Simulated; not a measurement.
Reactions of `[CH3][GeH2][GeH3]`.

Isolated molecules relaxed with PBE0-D4/def2-TZVP; ΔE leaves out vibrations. CCSD(T)/CBS is the MP2 limit (def2-TZVPP, def2-QZVPP) plus CCSD(T) − MP2 in def2-TZVPP, frozen cores. This one scheme is used for every species. def2 core potentials past Kr. For Ge, I, Se outer-core shells are correlated without core-valence functions, which leaves a few kJ/mol of doubt a bond. Scalar relativity is left out up to krypton. One conformer a species, not always the lowest.

```
                                                                       reaction  CCSD/CBS(def2) (kJ/mol)  MP2/CBS(def2) (kJ/mol)  CCSD(T)/CBS(def2) (kJ/mol)
                             `[CH3][GeH2][GeH3]` + HI → `[CH3][GeH2][I]` + GeH₄                      -62                     -69                         -62
                     `[CH3][GeH2][GeH3]` + `BN` → `B[NH][GeH3]` + `[CH3][GeH3]`                       32                      32                          33
                     `[CH3][GeH2][GeH3]` + `C[SeH]` → `[CH3][GeH2][Se]C` + GeH₄                      -30                     -36                         -31
`[CH3][GeH2][GeH3]` + `[SiH3][SiH2]S` → `[SiH3][SiH2][S][GeH3]` + `[CH3][GeH3]`                      -19                     -25                         -21
              `[CH3][GeH2][GeH3]` + `C[S][Ge][SH]` → `C[S][Ge][S]C` + digermane                       40                      38                          38
```

Largest T1 diagnostic: 0.014, for `C[S][Ge][SH]`.

Wall times of runs on species here (2 to 12 atoms): PBE0-D4/def2-TZVPP single point (14 runs), 0.35 to 8.5 s each on 2 to 4 threads, plus one NVIDIA H100 GPU for one of the runs; PBE0-D4/def2-TZVP vibrational analysis (12 runs), 3.6 s to 7.1 min each on 2 to 4 threads, plus one NVIDIA H100 GPU for one of the runs. They ran on various AMD EPYC, Arm Neoverse and Intel Xeon processors (where recorded). Some hosts and some GPUs were shared with other jobs. The program was a development build.
